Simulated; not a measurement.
The numbers below are computed, except where a source is named.
Task: Am I, 95 electrons, occupied as [Rn] 5f7 7s(up 1, down 1). Code: a radial shooting solver on a logarithmic mesh with Libxc functionals. Model: scalar-relativistic Kohn-Sham, BLYP, spin-polarised, spherical densities, finite nucleus; open shells are filled with parallel spins first (spin-orbit coupling, left out, can overturn this in heavy ions); Fermi nuclear charge, rms radius 5.9048 fm. Some entries of the table are withheld. Estimate them.

orbital  occ.  eigenvalue (eV)  <r^2> (bohr^2)
1s down     1        -125408.8       0.0002390
1s up       1        -125408.8       0.0002390
2s up       1        -23741.31        0.003553
2s down     1        -23741.30        0.003553
2p up       3        -19510.82        0.003231
2p down     3        -19510.80        0.003231
3s up       1        -6055.208         0.02276
3s down     1        -6054.494         0.02276
3p up       3        -4889.360         0.02471
3p down     3        -4888.611         0.02470
3d up       5        -3923.692         0.02063
3d down     5        -3923.106         0.02063
4s up       1        -1569.884          0.1043
4s down     1        -1569.416          0.1043
4p up       3        -1189.311          0.1227
4p down     3        -1188.920          0.1227
4d up       5        -822.4317          0.1334
4d down     5        -822.0011          0.1333
4f up       7        -439.9596          0.1301
4f down     7        -439.2728          0.1300
5s up       1        -352.4959          0.4392
5s down     1        -350.2007          0.4370
5p up       3        -233.1512          0.5617
5p down     3        -230.1536          0.5583
5d up       5              (1)          0.7743
5d down     5              (2)          0.7699
6s up       1         -51.5943           2.137
6s down     1         -48.0885           2.185
6p up       3         -23.4914           3.400
6p down     3         -20.9168           3.580
7s up       1          -3.8974             (3)
7s down     1          -3.5263             (4)
5f up       7          -3.3794           2.289

Result: 
(1) 5d up eigenvalue (eV): -111.8503
(2) 5d down eigenvalue (eV): -108.2170
(3) 7s up <r^2> (bohr^2): 18.45
(4) 7s down <r^2> (bohr^2): 20.10

Time and hardware: the run behind this took 0.36 s (wall time) on one thread (processor not recorded).
